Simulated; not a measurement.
A set of 12 reactions (carbene extrusion), with CCSD(T)/CBS values in kJ/mol:

```tsv
reaction	ΔE
`FC(F)C(Cl)Cl` → `F[C]F` + `ClCCl`	245.5
`CB(N)Cl` → `NBCl` + `[CH2]` (triplet)	483.0
`CNCF` → `[CH]F` + CH₃NH₂	381.9
`CC(F)BF` → `FBCF` + `[CH2]` (triplet)	447.6
`F[SiH2]C[TeH]` → `[CH2]` (triplet) + `F[SiH2][TeH]`	392.6
`BCC[SiH2]C` → `BCC[SiH3]` + `[CH2]` (triplet)	475.9
`O[SiH2]C[SiH](O)Cl` → `[CH2]` (triplet) + `O[SiH2][SiH](O)Cl`	529.1
`F[SiH](Cl)C[SiH3]` → `[CH2]` (triplet) + `F[SiH]([SiH3])Cl`	500.3
`[CH3][Al]([F])[S][SiH3]` → `[F][AlH][S][SiH3]` + `[CH2]` (triplet)	485.0
`F/C=C\CF` → `C=CF` + `[CH]F`	372.3
`C#CB(C)F` → `C#CBF` + `[CH2]` (triplet)	491.2
`[CH3][AlH][BH]O` → `[CH2]` (triplet) + `O[BH][AlH2]`	474.1
```

Computed with an electronic-structure code on PBE0-D4/def2-TZVP structures; ΔE is electronic, products minus reactants. CBS: MP2 limit from def2 TZ/QZ plus the TZ coupled-cluster correction, frozen cores. This one scheme is used for every species. DFT in def2-TZVPP. Triplets are unrestricted, without spin–orbit coupling. Elements past krypton have def2 core potentials. For Te outer-core shells are correlated without core-valence functions, which leaves a few kJ/mol of doubt a bond. Each species was taken in one conformer, which may not be the lowest.

(1) Give the mean, mean absolute and largest difference (level minus CCSD(T)/CBS, kJ/mol) for: PBE-D4, r2SCAN-D4, PBE0-D4, ωB97X-V, PBE, r2SCAN, PBE0, HF/def2-TZVPP, SCS-MP2/def2-TZVPP, CCSD(T)/def2-TZVPP, HF/def2-QZVPP, SCS-MP2/def2-QZVPP, MP2/CBS(def2), CCSD/CBS(def2). (An estimate is asked.)

The largest T1 diagnostic in the set is 0.018, for `[CH]F` (customary mark 0.02).

CCSD(T)/CBS is a level of theory with its own doubt, and the functionals carry their triple-zeta basis error, so these figures describe this set and don't rank the functionals.

Answers

(1) The calculation gave: 
```csv
level,mean,mean absolute,largest
PBE-D4,4.7,8.0,20.4
r2SCAN-D4,-11.8,21.6,-30.0
PBE0-D4,1.8,9.6,27.0
ωB97X-V,7.9,7.9,11.8
PBE,-2.1,7.3,-19.6
r2SCAN,-13.7,22.5,-32.0
PBE0,-4.1,12.6,22.0
HF/def2-TZVPP,-123.6,123.6,-157.7
SCS-MP2/def2-TZVPP,2.1,2.5,6.7
CCSD(T)/def2-TZVPP,-10.1,10.1,-13.1
HF/def2-QZVPP,-123.8,123.8,-157.3
SCS-MP2/def2-QZVPP,8.7,8.7,14.5
MP2/CBS(def2),17.7,17.7,27.9
CCSD/CBS(def2),-9.1,9.1,-12.4
```

Wall-clock times of runs on species here (3 to 16 atoms): PBE-D4/def2-TZVPP single point (27 runs), 0.5 to 6.5 s each on 2 to 4 threads, plus one NVIDIA H100 GPU for one of the runs; wB97X-V/def2-TZVPP single point (27 runs), 0.96 to 12 s each on 2 to 4 threads, plus one NVIDIA H100 GPU for one of the runs; MP2/def2-QZVPP single point (22 runs), 3.4 to 36 s each on 2 to 4 threads, plus one NVIDIA H100 GPU for one of the runs; PBE0-D4/def2-TZVP vibrational analysis (19 runs), 1.9 s to 3.1 min each on 2 to 4 threads. They ran on various AMD EPYC and Arm Neoverse processors (where recorded). Some hosts and some GPUs were shared with other jobs. The program was a development build.
